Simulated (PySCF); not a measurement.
Members of one family of related compounds. Method used: PySCF 2.14.0, density-fitted response routines, TDDFT B3LYP/def2-SVPD, vertical, gas phase, core orbitals frozen in the response. Geometries: GFN2-xTB; one conformer of each isolated species. Triplets are in the Tamm–Dancoff approximation. 'Strongest' means the level of largest summed f among the lowest 8 singlets; it needn't be the same kind of state in each.

Question: Rank by computed lowest singlet excitation energy, lowest first.
A. `CC1=CP=C(F)O1`
B. `C(c1c(ocp1)C)=O`
C. `Cc1ocpc1C(F)(F)F`
D. `CSc1oc(C)cp1`
E. `Cc1ocpc1F`

Answer: B (3.81 eV), D (4.39 eV), E (5.00 eV), A (5.16 eV), C (5.29 eV).

```
          SMILES  S1 (eV)  gap (eV)  strongest (eV)  f (strongest)  HOMO (eV)  LUMO (eV)    S1 mainly
     Cc1ocpc1C=O     3.81      5.04            5.65           0.19      -6.97      -1.93  H-1→L (98%)
    CSc1oc(C)cp1     4.39      4.70            4.39           0.23      -5.58      -0.88    H→L (96%)
       Cc1ocpc1F     5.00      5.38            6.71           0.32      -6.67      -1.29    H→L (80%)
     Cc1cpc(F)o1     5.16      5.38            6.63           0.32      -6.41      -1.03    H→L (92%)
Cc1ocpc1C(F)(F)F     5.29      5.51            7.07           0.20      -7.01      -1.49    H→L (82%)
```

H and L stand for HOMO and LUMO.

Time and hardware: 5 timed runs behind this (TDDFT B3LYP/def2-SVPD; inputs of 11 to 15 atoms) took 11 s to 3 min of wall time each (median 50 s), on one thread of AMD EPYC 9B45 or Arm Neoverse V2 (where recorded). Some hosts were shared, so the times are rough.
